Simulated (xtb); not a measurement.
xtb input (GFN2-xTB):

```bash
xtb mol.xyz --gfn 2 --sp --chrg -1 --uhf 1
```
mol.xyz:
```
6

C     -1.16979933    -0.02795748     0.30417577
Si     0.57568461     0.01092575    -0.22556764
H     -1.80015384     0.85093633     0.15655899
H     -1.73943850    -0.95568380     0.22400751
H      1.28893734    -1.11663320     0.52008273
H      1.20986652     1.23616507     0.43224315
```

Output:

```
-----------------------------------------------------------
     |                   =====================                   |
     |                           x T B                           |
     |                   =====================                   |
     |                         S. Grimme                         |
     |          Mulliken Center for Theoretical Chemistry        |
     |                    University of Bonn                     |
      -----------------------------------------------------------

   xtb is free software: you can redistribute it and/or modify it under
   the terms of the GNU Lesser General Public License as published by
   the Free Software Foundation, either version 3 of the License, or
   (at your option) any later version.

   xtb is distributed in the hope that it will be useful,
   but WITHOUT ANY WARRANTY; without even the implied warranty of
   MERCHANTABILITY or FITNESS FOR A PARTICULAR PURPOSE.  See the
   GNU Lesser General Public License for more details.

   Cite this work as:
   * C. Bannwarth, E. Caldeweyher, S. Ehlert, A. Hansen, P. Pracht,
     J. Seibert, S. Spicher, S. Grimme, WIREs Comput. Mol. Sci., 2020, 11,
     e01493. DOI: 10.1002/wcms.1493

   for GFN2-xTB:
   * C. Bannwarth, S. Ehlert and S. Grimme., J. Chem. Theory Comput., 2019,
     15, 1652-1671. DOI: 10.1021/acs.jctc.8b01176
   for GFN1-xTB:
   * S. Grimme, C. Bannwarth, P. Shushkov, J. Chem. Theory Comput., 2017,
     13, 1989-2009. DOI: 10.1021/acs.jctc.7b00118
   for GFN0-xTB:
   * P. Pracht, E. Caldeweyher, S. Ehlert, S. Grimme, ChemRxiv, 2019, preprint.
     DOI: 10.26434/chemrxiv.8326202.v1
   for GFN-FF:
   * S. Spicher and S. Grimme, Angew. Chem. Int. Ed., 2020, 59, 15665-15673.
     DOI: 10.1002/anie.202004239

   for ALPB and GBSA implicit solvation:
   * S. Ehlert, M. Stahn, S. Spicher, S. Grimme, J. Chem. Theory Comput.,
     2021, 17, 4250-4261. DOI: 10.1021/acs.jctc.1c00471

   for ddCOSMO and CPCM-X implicit solvation:
   * M. Stahn, S. Ehlert, S. Grimme, J. Phys. Chem. A,
     2023, XX, XXXX-XXXX. DOI: 10.1021/acs.jpca.3c04382

   for DFT-D4:
   * E. Caldeweyher, C. Bannwarth and S. Grimme, J. Chem. Phys., 2017,
     147, 034112. DOI: 10.1063/1.4993215
   * E. Caldeweyher, S. Ehlert, A. Hansen, H. Neugebauer, S. Spicher,
     C. Bannwarth and S. Grimme, J. Chem. Phys., 2019, 150, 154122.
     DOI: 10.1063/1.5090222
   * E. Caldeweyher, J.-M. Mewes, S. Ehlert and S. Grimme, Phys. Chem. Chem. Phys.
     2020, 22, 8499-8512. DOI: 10.1039/D0CP00502A

   for sTDA-xTB:
   * S. Grimme and C. Bannwarth, J. Chem. Phys., 2016, 145, 054103.
     DOI: 10.1063/1.4959605

   in the mass-spec context:
   * V. Asgeirsson, C. Bauer and S. Grimme, Chem. Sci., 2017, 8, 4879.
[...]
        12                          0.2373262               6.4580
       ...                                ...                  ...
        17                          0.8599411              23.4002
      -------------------------------------------------------------
                  HL-Gap            0.1074869 Eh            2.9249 eV
             Fermi-level           -0.0104841 Eh           -0.2853 eV

 SCC (total)                   0 d,  0 h,  0 min,  0.002 sec
 SCC setup                      ...        0 min,  0.000 sec (  3.457%)
 Dispersion                     ...        0 min,  0.000 sec (  1.102%)
 classical contributions        ...        0 min,  0.000 sec (  0.641%)
 integral evaluation            ...        0 min,  0.000 sec ( 13.391%)
 iterations                     ...        0 min,  0.001 sec ( 54.399%)
 molecular gradient             ...        0 min,  0.001 sec ( 22.355%)
 printout                       ...        0 min,  0.000 sec (  4.292%)

         :::::::::::::::::::::::::::::::::::::::::::::::::::::
         ::                     SUMMARY                     ::
         :::::::::::::::::::::::::::::::::::::::::::::::::::::
         :: total energy              -5.946054939555 Eh    ::
         :: gradient norm              0.023496280766 Eh/a0 ::
         :: HOMO-LUMO gap              2.924867002482 eV    ::
         ::.................................................::
         :: SCC energy                -6.010211677627 Eh    ::
         :: -> isotropic ES            0.130088005728 Eh    ::
         :: -> anisotropic ES          0.004543194881 Eh    ::
         :: -> anisotropic XC          0.002218953431 Eh    ::
         :: -> dispersion             -0.004524689117 Eh    ::
         :: repulsion energy           0.064156738072 Eh    ::
         :: add. restraining           0.000000000000 Eh    ::
         :: total charge              -1.000000000000 e     ::
         :::::::::::::::::::::::::::::::::::::::::::::::::::::

           -------------------------------------------------
          |                Property Printout                |
           -------------------------------------------------

    * Orbital Energies and Occupations

         #    Occupation            Energy/Eh            Energy/eV
      -------------------------------------------------------------
         1        2.0000           -0.3939431             -10.7197
         2        2.0000           -0.2916144              -7.9352
         3        2.0000           -0.2206204              -6.0034
         4        2.0000           -0.1794022              -4.8818
         5        2.0000           -0.1522338              -4.1425
         6        2.0000           -0.0848335              -2.3084
         7        1.0000           -0.0215299              -0.5859 (HOMO)
         8                          0.0859570               2.3390 (LUMO)
         9                          0.1062745               2.8919
        10                          0.1827206               4.9721
        11                          0.2231906               6.0733
        12                          0.2373262               6.4580
        13                          0.4129744              11.2376
        14                          0.5004562              13.6181
        15                          0.6260613              17.0360
Note: The following floating-point exceptions are signalling: IEEE_DENORMAL
normal termination of xtb
        16                          0.8465855              23.0368
        17                          0.8599411              23.4002
      -------------------------------------------------------------
                  HL-Gap            0.1074869 Eh            2.9249 eV
             Fermi-level           -0.0104841 Eh           -0.2853 eV

     #   Z          covCN         q      C6AA      α(0)
     1   6 C        2.731    -0.268    35.319     9.730
     2  14 Si       2.668     0.110   193.399    30.541
     3   1 H        0.924    -0.127     6.621     4.024
     4   1 H        0.924    -0.127     6.621     4.024
     5   1 H        0.893    -0.294    21.532     7.262
     6   1 H        0.893    -0.294    21.532     7.262

 Mol. C6AA /au·bohr⁶  :       1151.114125
 Mol. C8AA /au·bohr⁸  :      39090.571807
 Mol. α(0) /au        :         62.841317

Wiberg/Mayer (AO) data.
largest (>0.10) Wiberg bond orders for each atom

 ---------------------------------------------------------------------------
     #   Z sym  total        # sym  WBO       # sym  WBO       # sym  WBO
 ---------------------------------------------------------------------------
     1   6 C    3.588 --     2 Si   1.527     3 H    0.986     4 H    0.986
     2  14 Si   3.182 --     1 C    1.527     5 H    0.831     6 H    0.831
     3   1 H    0.984 --     1 C    0.986
     4   1 H    0.984 --     1 C    0.986
     5   1 H    0.913 --     2 Si   0.831
     6   1 H    0.913 --     2 Si   0.831
 ---------------------------------------------------------------------------

Topologies differ in total number of bonds
Writing topology from bond orders to xtbtopo.mol

molecular dipole:
                 x           y           z       tot (Debye)
 q only:        0.177      -0.025      -0.821
   full:       -0.059      -0.015      -0.350       0.904
molecular quadrupole (traceless):
                xx          xy          yy          xz          yz          zz
 q only:       -5.187      -0.221       0.289      -0.984       0.139       4.897
  q+dip:       -3.552      -0.118       0.813       0.782       0.098       2.738
   full:       -3.464      -0.139       2.076       1.273       0.017       1.388

           -------------------------------------------------
          | TOTAL ENERGY               -5.946054939555 Eh   |
          | GRADIENT NORM               0.023496280766 Eh/α |
          | HOMO-LUMO GAP               2.924867002482 eV   |
           -------------------------------------------------

------------------------------------------------------------------------
------------------------------------------------------------------------
 total:
 SCF:
```
